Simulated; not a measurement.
Rn27+, configuration [Kr] 4d10 4f13. Calculated with a radial shooting solver on a logarithmic mesh with Libxc functionals: Dirac Kohn-Sham, relativistic LDA (MacDonald-Vosko exchange, VWN5 correlation), spin-unpolarised, spherical densities, finite nucleus; open shells fill j = l - 1/2 first; Fermi nuclear charge, rms radius 5.6915 fm.

Radial electron density D(r) = 4 pi r^2 rho(r):

```
   r/bohr * D(r) (the largest magnitude, 162, reaches the edge; | marks zero)
 0.001983 |            *
 0.002541 |                 *
  0.00323 |                      *
  0.00414 |                            *
 0.005263 |                                  *
 0.006744 |                                       *
 0.008642 |                                          *
  0.01099 |                                          *
  0.01408 |                                        *
   0.0179 |                                      *
  0.02293 |                                      *
  0.02939 |                                           *
  0.03736 |                                                   *
  0.04788 |                                                      *
  0.06086 |                                                 *
  0.07799 |                                           *
  0.09995 |                                              *
   0.1271 |                                                   *
   0.1628 |                                             *
    0.207 |                                *
   0.2652 |                              *
   0.3399 |                                  *
   0.4321 |                         *
   0.5537 |          *
   0.7039 |  *
    0.902 *
    1.156 *
```

D(r) has 4 maxima, at r = 0.00998, 0.0467, 0.130, 0.329 bohr, and minima at 0.0200, 0.0831, 0.239 bohr, inside which lie 2.05, 11.04, 30.55 electrons.

Run time: the calculation behind this took 0.12 s of wall time on one thread (processor not recorded).
